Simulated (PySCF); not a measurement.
Isomers of C7H12O. Theory: PBE0-D3(BJ)/def2-SVP geometry optimisation, gas phase in PySCF. One conformer each; no zero-point energy, no entropy. No frequencies were run at this level. Point groups hold within 0.08 Å.

**Question.** Rank from lowest to highest electronic energy at this level (kcal/mol).
A. `[CH3:1][O:2][C:3]1=[CH:4][CH2:5][CH2:6][CH2:7][CH2:8]1` with C1–O2–C3–C4 0°, C3–C4–C5–C6 -15°, C4–C5–C6–C7 45°, C5–C6–C7–C8 -62°, C6–C7–C8–C3 45° (1-methoxycyclohexene)
B. `[CH2:1]=[CH:2][CH2:3]/[CH:4]=[CH:5]\[O:6][CH2:7][CH3:8]` with C1–C2–C3–C4 118°, C2–C3–C4–C5 115°, C4–C5–O6–C7 -174°, C5–O6–C7–C8 -177°
C. `[CH3:1][O:2][C@H:3]1[CH:4]=[CH:5][CH2:6][CH2:7][CH2:8]1` with C1–O2–C3–C4 166°, O2–C3–C4–C5 142°, C4–C5–C6–C7 12°, C5–C6–C7–C8 -43°, C6–C7–C8–C3 62°
D. `[CH2:1]=[C:2]([CH3:3])[CH2:4][CH2:5][C:6]([CH3:7])=[O:8]` with C1–C2–C4–C5 115°, C2–C4–C5–C6 179°, C4–C5–C6–C7 174° (5-methyl-5-hexen-2-one)
E. `[CH3:1][C@@H:2]1[CH2:3][CH2:4][CH2:5][CH2:6][C:7]1=[O:8]` with C1–C2–C3–C4 -179°, C2–C3–C4–C5 57°, C3–C4–C5–C6 -56°, C4–C5–C6–C7 52°
F. `[CH2:1]1[CH2:2][CH:3]([CH:4]2[CH2:5][O:6][CH2:7]2)[CH2:8]1` with C2–C3–C4–C5 -176°, C8–C1–C2–C3 19°, C1–C2–C3–C4 -142°, C3–C4–C5–O6 117°, C4–C5–O6–C7 0°
G. `[CH2:1]=[CH:2][C:3](=[CH2:4])[O:5][CH:6]([CH3:7])[CH3:8]` with C1–C2–C3–C4 180°, C2–C3–O5–C6 179°, C3–O5–C6–C7 157°
H. `[CH2:1]=[C:2]1[CH2:3][CH2:4][C@@:5]1([CH3:6])[O:7][CH3:8]` with C4–C5–O7–C8 162°, C1–C2–C3–C4 -155°, C2–C3–C4–C5 -16°, C3–C4–C5–C6 137°, C1–C2–C5–C4 155°
I. `[CH3:1][CH2:2][C@@H:3]1[CH2:4][CH2:5][C:6](=[O:7])[CH2:8]1` with C1–C2–C3–C4 -177°, C2–C3–C4–C5 -164°, C3–C4–C5–C6 31°, C4–C5–C6–O7 168°, C5–C6–C8–C3 -12°
J. `[CH3:1][O:2][C@@H:3]1[CH2:4][C@@H:5]2[CH2:6][CH2:7][C@H:8]12` with C1–O2–C3–C4 176°

**Answer.** E (0.0), I (4.5), A (21.5), D (24.8), C (29.9), G (42.2), B (51.9), H (52.1), F (53.0), J (53.1).

As drawn, the lowest has a C=O bond, which the highest lacks; the highest has a four-membered ring, which the lowest lacks. Neighbours under 2.5 kcal/mol apart (C=CC/C=C\OCC and C=C1CC[C@@]1(C)OC; C=C1CC[C@@]1(C)OC and C1CC(C2COC2)C1; C1CC(C2COC2)C1 and CO[C@@H]1C[C@@H]2CC[C@@H]21) can change places with a better method, another conformer or zero-point energy.

| SMILES | E (Eh) | E rel (kcal/mol) | dipole (D) | point group | A, B, C (MHz) |
| --- | --- | --- | --- | --- | --- |
| C[C@@H]1CCCCC1=O | -348.56343 | 0.0 | 2.92 | C1 | 2894, 2005, 1298 |
| CC[C@@H]1CCC(=O)C1 | -348.55634 | 4.5 | 2.97 | C1 | 4148, 1262, 1022 |
| COC1=CCCCC1 | -348.52918 | 21.5 | 0.65 | C1 | 4166, 1448, 1131 |
| C=C(C)CCC(C)=O | -348.52398 | 24.8 | 2.74 | C1 | 4467, 901.9, 853.6 |
| CO[C@H]1C=CCCC1 | -348.51575 | 29.9 | 1.39 | C1 | 4334, 1415, 1135 |
| C=CC(=C)OC(C)C | -348.49612 | 42.2 | 1.10 | C1 | 3231, 1351, 1092 |
| C=CC/C=C\OCC | -348.48067 | 51.9 | 2.06 | C1 | 5570, 746.5, 692.7 |
| C=C1CC[C@@]1(C)OC | -348.48045 | 52.1 | 0.88 | C1 | 2549, 1902, 1699 |
| C1CC(C2COC2)C1 | -348.47899 | 53.0 | 2.02 | Cs | 5403, 1197, 1052 |
| CO[C@@H]1C[C@@H]2CC[C@@H]21 | -348.47880 | 53.1 | 1.17 | C1 | 3993, 1653, 1391 |

**Question.** As an exercise, what shares would exp(−E/RT) give at 1000 K from these electronic energies alone (no entropy, no degeneracies)?

**Answer.** RT = 1.987 kcal/mol: C[C@@H]1CCCCC1=O 90.4 %, CC[C@@H]1CCC(=O)C1 9.6 %, COC1=CCCCC1 under 0.1 %, C=C(C)CCC(C)=O under 0.1 %, CO[C@H]1C=CCCC1 under 0.1 %, C=CC(=C)OC(C)C under 0.1 %, C=CC/C=C\OCC under 0.1 %, C=C1CC[C@@]1(C)OC under 0.1 %, C1CC(C2COC2)C1 under 0.1 %, CO[C@@H]1C[C@@H]2CC[C@@H]21 under 0.1 %.

Cost: 10 timed runs behind this (PBE0-D3(BJ)/def2-SVP geometry optimisation; inputs of 20 atoms) needed 43 s to 4.7 min of wall time each (median 81 s), on one thread of various Arm Neoverse and Intel Xeon processors (where recorded). Some hosts were shared, so the times are rough.
